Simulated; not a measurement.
`[CH3][Ge][O][SiH3]` and `[OH][Ge][O][SiH3]` differ in one atom or group.

PBE0-D4/def2-TZVP geometries, multiplicity 1. Each molecule was computed in one conformer, which needn't be the lowest.

Scalar relativity is left out up to krypton.

| property | `[CH3][Ge][O][SiH3]` |
| --- | --- |
| size of the dipole moment (ωB97M-V/def2-TZVPP) / D | 1.18 |
| zero-point energy (PBE0-D4/def2-TZVP) / kJ/mol | 169.2 |
| HOMO–LUMO gap (PBE0/def2-TZVPP) / eV | 4.42 |
| HOMO energy (B3LYP/def2-TZVPP) / eV | -6.38 |
| size of the dipole moment (B3LYP/def2-TZVPP) / D | 1.11 |
| HOMO–LUMO gap (PBE/def2-TZVPP) / eV | 2.52 |

Problem. Give the same properties after the change, and the shifts. (Estimate.)

Solution. The program gave:
```
                                          property  `[OH][Ge][O][SiH3]`  shift
size of the dipole moment (ωB97M-V/def2-TZVPP) / D                 0.66  -0.52
    zero-point energy (PBE0-D4/def2-TZVP) / kJ/mol                112.7  -56.5
              HOMO–LUMO gap (PBE0/def2-TZVPP) / eV                 6.00   1.58
               HOMO energy (B3LYP/def2-TZVPP) / eV                -7.66  -1.28
  size of the dipole moment (B3LYP/def2-TZVPP) / D                 0.69  -0.42
               HOMO–LUMO gap (PBE/def2-TZVPP) / eV                 4.02   1.50
```

With PBE0 the HOMO falls by 1.27 eV and the LUMO rises by 0.31 eV, so the gap widens by about 1.58 eV. PBE moves the HOMO by -1.16 eV and ωB97M-V by -1.36 eV. The zero-point energy changes by -56.5 kJ/mol with -6 modes. Dipoles are sizes alone; their direction can turn.

B3LYP here is the variant with VWN-RPA as its local correlation; programs differ in this.

Positive LUMOs are unbound, so they and the gaps depend on the basis.

Wall-clock times of runs on species here (8 to 10 atoms): PBE0-D4/def2-TZVPP single point (2 runs), 2.4 to 6.5 s each; B97M-V/def2-TZVPP single point (2 runs), 7 to 12 s each; wB97M-V/def2-TZVPP single point (2 runs), 9.5 to 19 s each; PBE0-D4/def2-TZVP relaxation (2 runs), 22 to 70 s each; PBE0-D4/def2-TZVP vibrational analysis (2 runs), 82 s to 7.9 min each. They ran on 2 to 4 threads of Arm Neoverse V1 (where recorded). Some hosts were shared, so the times are rough. The program was a development build.
